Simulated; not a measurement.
## Appearance energy of a fragment ion: CH4OZn → ZnH+ + CH3O + e⁻

Species: CH4OZn `C[O][ZnH]`, singlet; ZnH+, singlet; CH3O `C[O]`, doublet. 

Shapes, held fixed at every level: PBE0-D4/def2-TZVP. Programs: an electronic-structure code. Electronic energies: no zero-point or thermal term.

Question: Estimate ΔE of this reaction.

Answer: wB97X-V/def2-TZVPP gives ΔE = +11.61 eV; the levels span +9.57 to +11.61. The median of the levels is +11.51. No measured value is set beside it here. Open shells run unrestricted unless RO is named. Relativity is left out for Zn unless named. The onset seen in experiment also holds zero-point changes and kinetic shifts. Core time is wall time times threads, on shared x86 and Arm servers, and rough.

```
              level                    kind  ΔE (eV) core time (sum over the molecules)
        HF/def2-SVP            Hartree–Fock    +9.57                                  –
      HF/def2-TZVPP            Hartree–Fock    +9.59                                  –
  PBE-D4/def2-TZVPP                     GGA   +11.60                               12 s
B3LYP-D4/def2-TZVPP           global hybrid   +11.58                               17 s
BHLYP-D4/def2-TZVPP           global hybrid   +11.26                               16 s
 PBE0-D4/def2-TZVPP           global hybrid   +11.47                               15 s
 wB97M-V/def2-TZVPP  range-separated hybrid   +11.54                               49 s
 wB97X-V/def2-TZVPP  range-separated hybrid   +11.61                               38 s
```

Time and hardware: 27 timed runs behind this (inputs of 2 to 7 atoms) took 0.4 to 59 s of wall time each (median 2.4 s), on 2 threads of AMD EPYC 7R13 (where recorded), plus one NVIDIA H100 GPU for one of the runs. Some hosts and some GPUs were shared with other jobs. The program was a development build.
